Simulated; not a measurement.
Values are calculated unless marked as measured or tabulated.
How relativity changes the ionisation of the dubnium ion Db12+ ([Rn] 5f7) to Db13+ ([Rn] 5f6). Spin-unpolarised spherical Kohn-Sham, PBE, point nucleus unless stated (finite: rms radius 5.9599 fm), a radial shooting solver on a logarithmic mesh with Libxc functionals. A level marked "c x" has the speed of light scaled by that factor and shares open shells by 2j + 1; other Dirac levels either fill j = l - 1/2 first or share by 2j + 1.

| level | E(Db12+) (hartree) | E(Db13+) (hartree) | IE (eV) | HOMO | <r> HOMO (bohr) |
|---|---|---|---|---|---|
| non-rel. | -35082.3044 | -35072.3337 | 271.32 | 6p | 1.235 |
| scalar-rel. | -39475.2097 | -39465.9093 | 253.08 | 6p | 1.176 |
| scalar-rel., finite nucleus | -39403.8004 | -39394.4971 | 253.16 | 6p | 1.175 |
| Dirac, 2j+1 shares | -39748.8458 | -39739.5920 | 251.81 | 6p3/2 | 1.215 |
| Dirac, low j first | -39749.3303 | -39740.1652 | 249.40 | 6p3/2 | 1.216 |
| Dirac, 2j+1 shares, finite nucleus | -39675.0246 | -39665.7674 | 251.90 | 6p3/2 | 1.215 |
| Dirac, c x 1.25 | -37631.7540 | -37622.2212 | 259.40 | 6p3/2 | 1.221 |
| Dirac, c x 1.5 | -36733.4675 | -36723.7945 | 263.22 | 6p3/2 | 1.225 |

NIST Atomic Spectra Database: 254 eV (theoretical). The relativistic part of the total energy of Db12+ is -4593 hartree (Dirac, 2j+1 shares, finite nucleus), 13 % of the non-relativistic value. Spin polarisation and multiplet splitting of open shells are left out at every level.

Beside tabulated values, note that relativity, absent from the non-relativistic runs, is large for the heavy elements, and spin-unpolarised runs miss the spin-polarisation part of the exchange energy of open shells, and scalar-relativistic runs lack spin-orbit coupling.

Cost: 16 timed runs behind this took 0.17 to 0.29 s of wall time each (median 0.26 s), on one thread (processor not recorded).
